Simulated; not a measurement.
A set of 12 reactions (ligand exchange), with CCSD(T)/CBS values in kJ/mol:

```tsv
reaction	ΔE
`O[SiH]([SiH3])[SiH3]` + `CC=N` → `C/C=N\[SiH3]` + `O[SiH2][SiH3]`	-28.2
`C=[C](F)[GaH][AlH2]` + `CC(N)=S` → `CC(=S)[NH][AlH2]` + `C=[C](F)[GaH2]`	-66.4
`O=[CH][Ga]([F])[GeH3]` + `N=C1O[SiH2]1` → `[GeH3]/[N]=C1\O[SiH2]1` + `O=[CH][GaH][F]`	32.9
`C=[C](C)[GaH][OH]` + H₂Se → `[OH][GaH][SeH]` + `C=CC`	-107.9
`CB[SiH](C)S` + H–F → `CB[SiH](C)F` + H₂S	-69.7
`O[SiH2][SiH](O)O` + `O[SiH2]S` → `O[SiH2]O[SiH2]S` + `O[SiH2]O`	-150.2
`[Cl][GaH][CH2][GeH3]` + `C[SeH]` → `C[Se][GaH][Cl]` + `[CH3][GeH3]`	-105.1
`FC(Cl)O[SiH3]` + `[OH][Ga]([OH])[SH]` → `[OH][Ga]([SH])[O][SiH3]` + `OC(F)Cl`	-20.6
`BC(Cl)BN` + `PS` → `NBPS` + `BCCl`	8.2
`O[SiH]([SiH3])[SiH3]` + H₂Se → `O[SiH]([SiH3])[SeH]` + SiH₄	-78.4
`O[SiH]([SiH3])[SiH3]` + `[OH][AlH2]` → `O[SiH]([SiH3])[O][AlH2]` + SiH₄	-132.5
`O[SiH2][SiH](O)O` + `[SiH3]S` → `O[SiH](O)S[SiH3]` + `O[SiH3]`	-92.5
```

Program: an electronic-structure code. Geometries: PBE0-D4/def2-TZVP. ΔE: electronic, gas phase. CBS: MP2 limit from def2 TZ/QZ plus the TZ coupled-cluster correction, frozen cores. This one scheme is used for every species. Double bonds are as drawn, so ΔE can hold a change between cis and trans. DFT in def2-TZVPP. B3LYP here is the variant with VWN-RPA as its local correlation; programs differ in this. For Ga, Ge, Se outer-core shells are correlated without core-valence functions, which leaves a few kJ/mol of doubt a bond. Scalar relativity is left out up to krypton. One conformer a species, not always the lowest. Close contacts that the SMILES don't draw, and that count in the energies: S···B 2.12 Å in `CB[SiH](C)S`.

(1) Give the mean, mean absolute and largest difference (level minus CCSD(T)/CBS, kJ/mol) for: PBE-D4, PBE0-D4, B3LYP-D4, ωB97X-V, B2PLYP, PBE, B3LYP, HF/def2-TZVPP, SCS-MP2/def2-TZVPP, HF/def2-QZVPP, MP2/def2-QZVPP, SCS-MP2/def2-QZVPP, HF/CBS(def2), MP2/CBS(def2). (Best estimate.)

The largest T1 diagnostic in the set is 0.017, for `N=C1O[SiH2]1` (customary mark 0.02).

CCSD(T)/CBS is a level of theory with its own doubt, and the functionals carry their triple-zeta basis error, so these figures describe this set and don't rank the functionals.

## Answers

(1) Computed: 
```csv
level,mean,mean absolute,largest
PBE-D4,12.1,13.6,30.1
PBE0-D4,7.4,9.8,18.9
B3LYP-D4,-0.3,3.3,-10.2
ωB97X-V,0.4,3.3,-11.8
B2PLYP,-3.0,3.7,-14.8
PBE,11.9,13.9,32.1
B3LYP,-0.7,6.6,-25.2
HF/def2-TZVPP,-16.6,16.8,-79.3
SCS-MP2/def2-TZVPP,-6.1,6.4,-12.8
HF/def2-QZVPP,-17.5,17.5,-82.2
MP2/def2-QZVPP,-4.3,6.7,13.2
SCS-MP2/def2-QZVPP,-6.3,6.4,-11.6
HF/CBS(def2),-17.6,17.6,-82.6
MP2/CBS(def2),-3.9,6.6,15.0
```

Wall times of runs on species here (2 to 14 atoms): PBE-D4/def2-TZVPP single point (43 runs), 0.2 to 4.4 s each on 2 to 4 threads; B3LYP-D4/def2-TZVPP single point (43 runs), 0.25 to 8.5 s each on 2 to 4 threads; wB97X-V/def2-TZVPP single point (43 runs), 0.4 to 16 s each on 2 to 4 threads; MP2/def2-QZVPP single point (36 runs), 4.3 to 39 s each on 2 to 4 threads, plus one NVIDIA H100 GPU for one of the runs; PBE0-D4/def2-TZVP relaxation (43 runs), 0.6 s to 2.4 min each on 2 to 4 threads, plus one NVIDIA H100 GPU for one of the runs; PBE0-D4/def2-TZVP vibrational analysis (39 runs), 1.2 s to 5.7 min each on 2 to 4 threads, plus one NVIDIA H100 GPU for one of the runs. They ran on various AMD EPYC, Arm Neoverse and Intel Xeon processors (where recorded). Some hosts and some GPUs were shared with other jobs. The program was a development build.
